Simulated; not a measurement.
Reactions of `C[NH][InH][Cl]`.

Isolated molecules relaxed with PBE0-D4/def2-TZVP; ΔE leaves out vibrations. CBS: MP2 limit from def2 TZ/QZ plus the TZ coupled-cluster correction, frozen cores. This one scheme is used for every species, atoms too. For atomizations the MP2-based limit and the directly extrapolated one differ by several kJ/mol either way, and by 10 to 25 for some Ge, Se and Sn compounds, so smaller differences from it don't rank the levels. Functionals use def2-TZVPP. No spin–orbit coupling; open shells (•) take unrestricted orbitals. Spin–orbit coupling would lower the free atoms: a little for C, Cl; strongly for In. def2 core potentials past Kr. For Cd, In outer-core shells are correlated without core-valence functions, so the limit isn't a true one: a few kJ/mol of doubt a bond, and 10 to 20 or more in all where bonds break to atoms. One conformer a species, not always the lowest.

| reaction | ωB97M-V (eV) |
| --- | --- |
| `C[NH][InH][Cl]` + `C=CB(C)Cl` → `C=[CH][InH][Cl]` + `CNB(C)Cl` | -0.99 |
| `C[NH][InH][Cl]` → `[Cl][InH]`• + `C[NH]`• | 3.01 |
| `C[NH][InH][Cl]` + `[OH][Cd][SH]` → `C[S][Cd][OH]` + `[NH2][InH][Cl]` | -0.15 |
| `C[NH][InH][Cl]` → C• + Cl• + 5 H• + In• + N• | 29.29 |
| `C[NH][InH][Cl]` + CH₄ → `C[NH][InH][CH3]` + HCl | 1.60 |
| `C[NH][InH][Cl]` + H₂O → `C[NH][InH][OH]` + HCl | 1.04 |
| `C[NH][InH][Cl]` + `C=C[SiH3]` → `C=[C]([SiH3])[InH][Cl]` + CH₃NH₂ | 0.17 |
| `C[NH][InH][Cl]` + H₂O → `[OH][InH][Cl]` + CH₃NH₂ | -0.20 |
| `C[NH][InH][Cl]` → `[CH2]` (triplet) + `[NH2][InH][Cl]` | 4.11 |
| `C[NH][InH][Cl]` + H–F → `C[NH][InH][F]` + HCl | 0.57 |

**Question.** Give the CCSD(T)/CBS values in the same order. (An estimate is asked.)

**Answer.** The program gave: -0.93, 3.20, -0.14, 29.29, 1.58, 1.02, 0.18, -0.13, 4.10, 0.61 eV.

Largest T1 diagnostic: 0.018, for `[Cl][InH]`•.

Wall-clock times of runs on species here (2 to 12 atoms): PBE0-D4/def2-TZVPP single point (21 runs), 0.15 to 5 s each; wB97M-V/def2-TZVPP single point (21 runs), 0.55 to 21 s each; PBE0-D4/def2-TZVP relaxation (21 runs), 0.65 to 82 s each; PBE0-D4/def2-TZVP vibrational analysis (19 runs), 0.8 s to 3.2 min each. They ran on 2 to 4 threads of various AMD EPYC, Arm Neoverse and Intel Xeon processors (where recorded). Some hosts were shared, so the times are rough. The program was a development build.
